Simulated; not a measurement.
A structure relaxed at PBE-D4/def2-SVP, charge 0, quartet:

```xyz
38

C     2.1066    0.6702    3.6865
C     3.0928    1.0296    2.8022
C     2.5505    0.8424    1.4752
C     3.2454    1.1043    0.2927
C     2.7465    0.9215   -0.9986
C     3.4896    1.1908   -2.2092
C     2.6562    0.8944   -3.2588
C     1.4076    0.4451   -2.6851
C     0.2924    0.0524   -3.4278
C    -0.9190   -0.3947   -2.8966
C    -2.0572   -0.8068   -3.6870
C    -3.0432   -1.1667   -2.8026
C    -2.5032   -0.9729   -1.4755
C    -3.2028   -1.2222   -0.2931
C    -2.6996   -1.0515    0.9981
C    -3.4406   -1.3269    2.2086
C    -2.6075   -1.0297    3.2583
C    -1.3612   -0.5741    2.6847
C    -0.2504   -0.1686    3.4274
C     0.9658    0.2651    2.8962
N     1.2561    0.3647    1.5490
N    -1.4289   -0.6040    1.3050
N    -1.2026   -0.5126   -1.5495
N     1.4822    0.4561   -1.3055
H     2.1374    0.6731    4.7826
H     4.1056    1.3903    3.0177
H     4.2725    1.4840    0.3863
H     4.5217    1.5596   -2.2390
H     2.8585    0.9680   -4.3340
H     0.3759    0.0965   -4.5229
H    -2.0854   -0.8169   -4.7832
H    -4.0532   -1.5353   -3.0180
H    -4.2358   -1.5858   -0.3867
H    -4.4702   -1.7026    2.2382
H    -2.8076   -1.1097    4.3334
H    -0.3401   -0.1958    4.5225
Cr   -0.0547    0.1519    0.0006
Cl   -0.8000    2.2169    0.0076
```

(1) Give its formula, name or SMILES and point group.

(2) Summarise the bond lengths by kind (pairs closer than 1.2 times the sum of covalent radii, bridged metal pairs left out).

## Answers

(1) CrCl porphine (C₂₀H₁₂ClCrN₄). Point group C4v (tolerance 0.1 Å).

(2) 20 × C–C 1.37 to 1.45 Å; 8 × C–N 1.38 Å; 4 × Cr–N 2.04 Å; 1 × Cl–Cr 2.20 Å; 12 × C–H 1.10 Å. The metal has 5 neighbours: N 2.04 Å, N 2.04 Å, N 2.04 Å, N 2.04 Å, Cl 2.20 Å.

Single mean-field runs in def2-SVP are fitted with def2-universal-jkfit.

Run time: the PBE-D4/def2-SVP relaxation behind this (38 atoms in its input) took 36 s (wall time) on one NVIDIA H100 GPU, with 2 threads of AMD EPYC 7R13. Command: `dft run in.yaml --threads 2 --pin off --events-out ev --progress --plain --max-ram 32768MiB --backend cuda --devices 0, --max-vram 18GiB`. The host and GPU were shared, and the program was a development build.
